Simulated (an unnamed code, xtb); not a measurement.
**Ranking isomers of C3H9FO2Si2**

3 gas-phase structures of C3H9FO2Si2, from a drawn sample of its isomers (lower ones may exist). Each was relaxed with GFN2-xTB; where two conformers were screened, the lower at r2SCAN-D4/def2-SVP is listed:

A. `C=C[Si@H](F)O[SiH2]OC`, a singlet
B. `CO[Si@]1(F)CC[SiH2]O1`, a singlet
C. `C[C@@H]1O[SiH2]OC[Si@H]1F`, a singlet

Question: Which do you expect lowest at r2SCAN-D4/def2-SVP, and how would the others follow?

Answer: Calculated order at r2SCAN-D4/def2-SVP: B (0.000), A (1.193), C (2.199) eV.

Energies above the lowest of each column, in eV; the last columns are at PBE-D3(BJ)/def2-SVP geometries:

```csv
structure,GFN2-xTB,HF/STO-3G,r2SCAN-D4/def2-SVP,PBE-D3(BJ)/def2-SVP,CCSD(T)/def2-SVP + ΔMP2/def2-TZVPP
B,0.000,0.000,0.000,0.000,0.000
A,0.368,2.585,1.193,1.142,1.024
C,1.132,1.566,2.199,1.997,2.323
```

Every level run on B puts it lowest or level with the lowest. Flexible structures stand in one conformer each, not always the lowest. The ΔMP2 step shifts differences by up to 0.150 eV, which makes them less sure. ΔMP2 is the change of the MP2 energy from the smaller to the larger basis.

Programs: unnamed code, xtb 6.7.1.

Wall time of the runs with 17 atoms in the input: unnamed code (15 runs), 0.28 to 86 s each. They ran on 4 threads of Arm Neoverse V1. Each time covers all that its run computed. The hosts were shared with other jobs. The unnamed code was a development build.
